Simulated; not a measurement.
U I, configuration [Rn] 5f3 6d1 7s2 (the NIST ground configuration). All-electron calculation, Dirac Kohn-Sham, AM05, spin-unpolarised, spherical densities, point nucleus; open shells fill j = l - 1/2 first. Program: a radial shooting solver on a logarithmic mesh with Libxc functionals.

Normalised radial functions P(r) = r R(r) (large component), r in bohr:

r	5f7/2	6d5/2
0.001216	0.0000	0.0000
0.001675	0.0000	0.0000
0.002306	0.0000	0.0000
0.003176	0.0000	0.0001
0.004373	0.0000	0.0002
0.006023	0.0000	0.0006
0.008294	0.0000	0.0013
0.01142	0.0002	0.0031
0.01573	0.0005	0.0070
0.02166	0.0016	0.0149
0.02983	0.0047	0.0299
0.04108	0.0132	0.0544
0.05657	0.0344	0.0866
0.07791	0.0809	0.1125
0.1082	0.1694	0.1002
0.1489	0.2925	0.0203
0.2051	0.3997	-0.1026
0.2825	0.3831	-0.1602
0.389	0.1508	-0.0497
0.5357	-0.2614	0.1633
0.7377	-0.6638	0.2509
1.016	-0.8505	0.0701
1.399	-0.7811	-0.2622
1.927	-0.5673	-0.5166
2.653	-0.3401	-0.5750
3.654	-0.1751	-0.4805
5.032	-0.0771	-0.3172
6.929	-0.0271	-0.1587
9.543	-0.0070	-0.0574
13.14	-0.0012	-0.0138

5f7/2 (empty): eigenvalue -2.560 eV, 1 radial node at r = 0.442 bohr, <r> = 1.55 bohr, 90 % of the charge inside 2.57 bohr. 6d5/2 (empty): eigenvalue -1.998 eV, 3 radial nodes at r = 0.157, 0.421, 1.09 bohr, <r> = 3.42 bohr, 90 % of the charge inside 5.46 bohr.

Time and hardware: the calculation behind this took 0.27 s of wall time on one thread (processor not recorded).
